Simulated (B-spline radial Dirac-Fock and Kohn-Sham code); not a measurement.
The computed values come from a radial finite-basis atomic code: Dirac-Fock ΔSCF + Breit + QED. Correlation energy is missing from these numbers.

Q: Identify the element and charge state from the binding energies below (tabulated ground configuration; the least bound level is included).

```
level  binding energy (eV)
   1s              27634.0
   2s               5801.7
2p1/2               5535.8
2p3/2               5356.1
   3s               2295.1
```

A: Ag³⁵⁺: Z = 47 with 12 electrons, [Ne] 3s2. The hydrogen-like estimate √(E/Ry) = 45.1 for the K level lies 1.9 below Z (screening lowers it, relativity raises it); the outermost level, at 2295.1 eV, fixes the charge.

Q: An atom or ion in its tabulated ground configuration has these computed binding energies (the last is its least bound level). Which is it?

| level | binding energy (eV) |
| --- | --- |
| 2p1/2 | 18895.7 |
| 2p3/2 | 16324.8 |
| 3s | 6377.5 |
| 4s | 2851.9 |
| 4p1/2 | 2707.3 |
| 4p3/2 | 2519.9 |
| 4d | 2283.4 |

A: At⁴⁴⁺: Z = 85 with 41 electrons, [Kr] 4d5.

Q: An atom or ion in its tabulated ground configuration has these computed binding energies (the last is its least bound level). Which is it?

```tsv
level	binding energy (eV)
L3	20230.6
M3	5766.2
N1	2513.1
N3	2007.6
O1	1099.8
O2	1014.1
O4,5	790.7
```

A: Bk²⁸⁺: Z = 97 with 69 electrons, [Xe] 4f14 5d1.
